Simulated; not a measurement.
input.yaml

```yaml
crystal:
  periodic: [false, false, false]
  atoms:
    - { symbol: B, position_ang: [0.797361, -2.166113, 1.466407] }
    - { symbol: C, position_ang: [0.387315, -1.383259, 0.440597] }
    - { symbol: O, position_ang: [0.036437, -0.631334, -0.530333] }
    - { symbol: Si, position_ang: [-0.724701, 0.956291, -0.418024] }
    - { symbol: H, position_ang: [-0.318692, 1.623558, -1.729865] }
    - { symbol: H, position_ang: [-0.073019, 1.490757, 0.798167] }
magnetization:
  spin_polarized: true
  initial_magnetization: 1
basis:
  gaussian: { orbitals: def2-SVP }
hamiltonian:
  xc: b3lyp
  dispersion: d4
md:
  timestep: 0.5
  n_steps: 248
  ensemble: nvt_langevin
  temperature: 300.0
  initial_velocities: maxwell_boltzmann
  seed: 789074
  friction: 0.02
```

Command:

```bash
$ dft run input.yaml --threads 2 --pin off --max-ram 3072MiB --backend cpu --events-out ev --progress --plain --runs-dir out
```

Hardware: 2 threads of Arm Neoverse N1, with other jobs on the host.

**Question.** Roughly how long does this run take, and how much memory?

**Answer.** 31 min, with a peak of 0.19 GiB, for 249 ionic steps.
